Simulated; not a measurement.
BMe2(chelate): PBE-D4/def2-TZVP single points on relaxed structures, gas phase. Binding counts from free atoms in the multiplicity of their measured ground term, without zero-point energy. The structures are stationary points that may keep the symmetry of their start. Remarks come from the PBE and PBE0 runs and from stability tests at other levels; not every state was tested. HOMO above LUMO (over both spins in singlets and doublets, within one spin in higher multiplets; at PBE or PBE0), or a gap under 0.15 eV within one spin, warns that the state may not be the lowest or that an electron is smeared out.

| species | atoms | state | geometry | HOMO (eV) | LUMO (eV) | gap (eV) | vertical IE (eV) | vertical triplet (eV) | binding per atom (eV) | point group (within 0.1 Å) | remarks |
| --- | --- | --- | --- | --- | --- | --- | --- | --- | --- | --- | --- |
| BMe2(k2-BH4) (C2H10B2) | 14 | singlet | PBE0-D4/def2-SVP | -7.47 | -1.34 | 6.14 | 10.48 | 5.96 | 3.80 | – | – |
| BMe2(hfac) (C7H7BF6O2) | 23 | singlet | r2SCAN-D4/def2-SVP | -6.49 | -4.16 | 2.33 | 9.10 | 2.28 | 4.78 | – | – |
| BMe2(trop) (C9H11BO2) | 23 | singlet | PBE-D4/def2-SVP | -5.46 | -3.20 | 2.26 | 7.77 | 2.19 | 4.99 | C2v | gap within one spin near zero at PBE or PBE0 (triplet) |
| BMe2(dmap) (C7H18BNO) | 28 | singlet | PBE-D4/def2-SVP | -4.97 | -0.10 | 4.87 | 7.87 | 5.64 | 4.22 | – | – |

(1) Estimate the rows for BMe2(nacnacH) (C5H11BN2) (singlet, PBE-D4/def2-SVP geometry).

(1) 
```
                 species  atoms    state         geometry  HOMO (eV)  LUMO (eV)  gap (eV)  vertical IE (eV)  vertical triplet (eV)  binding per atom (eV)  point group (within 0.1 Å)
BMe2(nacnacH) (C5H11BN2)     19  singlet  PBE-D4/def2-SVP      -4.64      -2.21      2.44              7.27                   2.23                   4.46                         C2v
```

The gap (eV) runs from 2.26 (BMe2(trop)) to 6.14 (BMe2(k2-BH4)). The vertical IE (eV) runs from 7.27 (BMe2(nacnacH)) to 10.48 (BMe2(k2-BH4)). The vertical triplet (eV) runs from 2.19 (BMe2(trop)) to 5.96 (BMe2(k2-BH4)).

Cost: 26 of the runs behind this (inputs of 14 to 28 atoms) needed 2.1 to 65 s of wall time each (median 14 s), on 2 to 4 threads of various AMD EPYC, Arm Neoverse and Intel Xeon processors, plus one NVIDIA H100 GPU for 5 of the runs. For example: PBE0-D4/def2-TZVP single point (5 runs, 14 to 28 atoms), 3 to 29 s each on 2 to 4 threads, plus one NVIDIA H100 GPU for one of the runs; PBE-D4/def2-SVP relaxation (3 runs, 19 to 28 atoms), 16 to 26 s each on 4 threads. Each time covers all that its run computed. The hosts and some GPUs were shared, so the times are rough. The program was a development build.
